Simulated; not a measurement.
Start from `F[SiH](F)Cl` and change one atom or group to get `F[SiH2][SiH](F)F`.

PBE0-D4/def2-TZVP geometries, multiplicity 1. Each molecule was computed in one conformer, which needn't be the lowest.

```json
{"property": "HOMO energy (PBE/def2-TZVPP) / eV", "`F[SiH](F)Cl`": "-8.55"}
{"property": "HOMO–LUMO gap (B3LYP/def2-TZVPP) / eV", "`F[SiH](F)Cl`": "10.07"}
{"property": "LUMO energy (B3LYP/def2-TZVPP) / eV", "`F[SiH](F)Cl`": "0.35"}
{"property": "HOMO energy (PBE0/def2-TZVPP) / eV", "`F[SiH](F)Cl`": "-10.01"}
{"property": "HOMO energy (ωB97M-V/def2-TZVPP) / eV", "`F[SiH](F)Cl`": "-12.29"}
{"property": "zero-point energy (PBE0-D4/def2-TZVP) / kJ/mol", "`F[SiH](F)Cl`": "43.8"}
```

Task: Give the same properties after the change, and the shifts. (Best estimate.)

Result: The calculation gave: 
```csv
property,`F[SiH2][SiH](F)F`,shift
HOMO energy (PBE/def2-TZVPP) / eV,-7.32,1.23
HOMO–LUMO gap (B3LYP/def2-TZVPP) / eV,7.02,-3.05
LUMO energy (B3LYP/def2-TZVPP) / eV,-1.43,-1.78
HOMO energy (PBE0/def2-TZVPP) / eV,-8.64,1.37
HOMO energy (ωB97M-V/def2-TZVPP) / eV,-10.71,1.58
zero-point energy (PBE0-D4/def2-TZVP) / kJ/mol,92.0,48.2
```

With PBE0 the HOMO rises by 1.37 eV and the LUMO falls by 1.83 eV, so the gap narrows by about 3.20 eV. PBE moves the HOMO by 1.23 eV and ωB97M-V by 1.58 eV. The zero-point energy changes by 48.2 kJ/mol with +9 modes.

B3LYP here is the variant with VWN-RPA as its local correlation; programs differ in this.

Wall times of runs on species here (5 to 8 atoms): PBE0-D4/def2-TZVPP single point (2 runs), 1.8 to 3.4 s each; B97M-V/def2-TZVPP single point (2 runs), 5 to 10 s each; wB97M-V/def2-TZVPP single point (2 runs), 6 to 14 s each; PBE0-D4/def2-TZVP relaxation (2 runs), 13 to 26 s each; PBE0-D4/def2-TZVP vibrational analysis (2 runs), 52 to 64 s each. They ran on 2 to 4 threads of AMD EPYC 7B13 (where recorded). Some hosts were shared with other jobs. The program was a development build.
